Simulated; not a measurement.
Reactions of `[PH2][GeH2][SH]`.

Calculated with an electronic-structure code (gas phase, PBE0-D4/def2-TZVP geometries, no zero-point term in ΔE). CBS: MP2 limit from def2 TZ/QZ plus the TZ coupled-cluster correction, frozen cores. This one scheme is used for every species. For Ge outer-core shells are correlated without core-valence functions, which leaves a few kJ/mol of doubt a bond. Scalar relativity is left out up to krypton. One conformer a species, not always the lowest.

**Question.** Order these by ΔE at CCSD(T)/CBS, lowest first. (An estimate is asked.)
A. `[PH2][GeH2][SH]` + H₂S → `PS` + `[SH][GeH3]`
B. `[PH2][GeH2][SH]` + `C1N[SiH2]1` → `PN1C[SiH2]1` + `[SH][GeH3]`
C. `[PH2][GeH2][SH]` + `C[SiH2][GeH3]` → `C[SiH2][GeH2][PH2]` + `[SH][GeH3]`
D. `[PH2][GeH2][SH]` + `C[SiH3]` → `[SiH3][CH2][GeH2][PH2]` + H₂S
E. `[PH2][GeH2][SH]` → PH₃ + `[SH][GeH]`

**Answer.** C (+2.2 kJ/mol), A (+26.6 kJ/mol), B (+34.9 kJ/mol), D (+51.6 kJ/mol), E (+124.9 kJ/mol).

Largest T1 diagnostic: 0.015, for `[SH][GeH]`.

Wall times of runs on species here: PBE0-D4/def2-TZVP vibrational analysis (11 runs), 2.9 s to 3.1 min each. They ran on 2 to 4 threads of various AMD EPYC and Arm Neoverse processors (where recorded). Some shared hosts; development build.
